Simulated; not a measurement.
Results of a calculation; reference values are marked as such.
Q: Ionisation of the fermium ion Fm2+, [Rn] 5f12, to Fm3+, [Rn] 5f11, under several functionals. Dirac Kohn-Sham, spin-unpolarised, spherical densities, finite nucleus; open shells are shared between the two j in proportion to 2j + 1; a radial shooting solver on a logarithmic mesh with Libxc functionals. The NIST Atomic Spectra Database gives 23.2 eV (semi-empirical). Rank these functionals by the error of their Delta-SCF ionisation energy: PBE; PW91; PBEsol; OLYP; BLYP; LDA (Slater exchange, Perdew-Wang correlation).

A: From best to worst: BLYP 26.660 eV (+3.460); PBE 26.842 eV (+3.642); PBEsol 26.870 eV (+3.670); PW91 26.920 eV (+3.720); OLYP 27.079 eV (+3.879); LDA (Slater exchange, Perdew-Wang correlation) 27.115 eV (+3.915). Spin polarisation and multiplet splitting are left out, so open shells lie too high by an amount that depends on their filling. Sharing an open shell by 2j + 1 raises it above the true ground level by a part of the spin-orbit splitting, which enters the differences from NIST.

Beside tabulated values, note that spin-unpolarised runs miss the spin-polarisation part of the exchange energy of open shells.

Cost: 12 timed runs behind this took 0.18 to 0.2 s of wall time each (median 0.18 s), on one thread (processor not recorded).
